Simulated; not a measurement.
Spin states of tetramethyldisiloxane, started from a rough parent molecule geometry. Each multiplicity (1, 3) was relaxed separately from this start (or a copy with other small noise):

```xyz
21

C      2.0999     1.4744     0.1818
Si     1.5548    -0.2791     0.6868
C      2.2505    -1.5568    -0.5387
O     -0.0560    -0.3639     0.7543
Si    -1.6605    -0.1139     0.5918
C     -1.9931     1.7127     0.0394
C     -2.3266    -1.3340    -0.6701
H      1.8611     1.7179    -0.8233
H      1.7389     2.1986     0.8258
H      3.1731     1.5902     0.2168
H      1.9852    -0.5916     2.0863
H      1.8414    -2.5618    -0.3109
H      3.3412    -1.6460    -0.4391
H      1.9683    -1.3388    -1.5402
H     -2.1570    -0.3248     1.9323
H     -1.5561     1.8448    -0.9608
H     -3.0538     1.8824    -0.0197
H     -1.5161     2.4244     0.7262
H     -2.0703    -2.3536    -0.3915
H     -2.0235    -1.1304    -1.6856
H     -3.4013    -1.2506    -0.6617
```

Charge 0. Energies are electronic, without zero-point terms. Runs at multiplicity 5 are not shown (unconverged, doubtful or too high), so this orders the listed states alone. The multiplicity alone is fixed; the spatial state is the one that the search reached.

Results with PBE0/def2-SVP (unrestricted):

| state | ΔE (kcal/mol) | <S²> | point group | bonding | Hessian |
|---|---|---|---|---|---|
| singlet | 0.0 | 0.00 | C2v | same bonds | very flat minimum (lowest mode 3 cm⁻¹; its symmetry is not resolved) |
| triplet | 93.9 | 2.00 | C1 | separated C4H13OSi2 + H (closest contact H···H 3.5 Å), C[Si](C)O[SiH](C)C.[H] | very flat minimum (lowest mode 7i cm⁻¹; its symmetry is not resolved) |

- singlet: Bond lengths (Å): C1–Si2 1.872, C1–H8 1.101, C1–H9 1.101, C1–H10 1.102, Si2–C3 1.872, Si2–O4 1.664, Si2–H11 1.501, C3–H12 1.101 (the first ones only); angles (°): Si2–C1–H8 110.8, Si2–C1–H9 111.1, Si2–C1–H10 110.9, H8–C1–H9 108.0, H8–C1–H10 108.1, H9–C1–H10 107.9, C1–Si2–C3 111.1, C1–Si2–O4 109.0 (the first ones only).
- triplet: Distances (Å): C1–Si2 1.875, C1–H8 1.102, C1–H9 1.101, C1–H10 1.102, Si2–C3 1.873, Si2–O4 1.666, Si2–H11 1.496, C3–H12 1.101 (the first ones only); angles (°): Si2–C1–H8 111.1, Si2–C1–H9 111.1, Si2–C1–H10 110.9, H8–C1–H9 108.1, H8–C1–H10 107.8, H9–C1–H10 107.8, C1–Si2–C3 111.0, C1–Si2–O4 110.2 (the first ones only); closest contact between the pieces: H15···H21 3.51.

triplet: Which piece holds the spin is not read from the run.
triplet: Distances between the pieces and their soft modes are only loosely converged.
